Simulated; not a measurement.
Gas-phase electronic energies from the program, PBE0-D4/def2-TZVP geometries. CCSD(T)/CBS adds triple-zeta CCSD(T) − MP2 to the extrapolated MP2 energy (def2 sets, frozen cores). This one scheme is used for every species. Functionals use def2-TZVPP. B3LYP here is the variant with VWN-RPA as its local correlation; programs differ in this. HSE06 is defined as in plane-wave codes.

Consider the formal exchange of groups at a B–F bond: `BF` + `BC=C` → `B/C=C/B` + H–F.

| level | ΔE (kJ/mol) | difference from CCSD(T)/CBS |
| --- | --- | --- |
| LDA (SPW92) | 130.0 | 1.7 |
| PBE-D4 | 128.6 | 0.3 |
| B3LYP-D4 | 136.3 | 8.0 |
| r2SCAN0-D4 | 134.0 | 5.7 |
| CAM-B3LYP-D4 | 141.6 | 13.3 |
| B2PLYP | 139.0 | 10.7 |
| PBE | 131.7 | 3.4 |
| B3LYP | 141.3 | 13.0 |
| r2SCANh | 135.7 | 7.4 |
| HSE06 | 130.7 | 2.4 |
| RPA@PBE/def2-TZVPP | 136.4 | 8.1 |
| HF/def2-SVP | 157.1 | 28.8 |
| MP2/def2-SVP | 152.8 | 24.5 |
| CCSD(T)/def2-SVP | 154.5 | 26.2 |
| HF/def2-TZVPP | 148.8 | 20.5 |
| MP2/def2-QZVPP | 127.9 | -0.4 |
| CCSD(T)/CBS | 128.3 | 0 |

Largest T1 diagnostic among the species: 0.013.

At CCSD(T), def2-SVP lies +26.2 kJ/mol from the extrapolated value and def2-TZVPP +4.8 kJ/mol. The D4 term adds −5.0 kJ/mol with B3LYP and −2.8 kJ/mol with PBE0; it sums over pairs of atoms, weighted by their polarisabilities, and B3LYP, whose exchange is more repulsive, gets the larger term. In def2-TZVPP, CCSD(T) changes the Hartree–Fock value by −15.7 kJ/mol (the triples alone add −1.7 kJ/mol) and MP2 changes it by −18.2 kJ/mol.

CCSD(T)/CBS has its own doubt, a few kJ/mol and more with outer-core shells, so smaller differences from it don't rank the levels.

Wall times of runs on species here (2 to 10 atoms): CCSD(T)/def2-SVP single point (4 runs), 0.15 to 2.8 s each; PBE-D4/def2-TZVPP single point (4 runs), 0.2 to 2.5 s each; PBE0-D4/def2-TZVP relaxation (4 runs), 0.76 to 61 s each; PBE0-D4/def2-TZVP vibrational analysis (4 runs), 1.2 s to 2 min each. They ran on 2 threads of Arm Neoverse V1 (where recorded). Some hosts were shared, so the times are rough. The program was a development build.
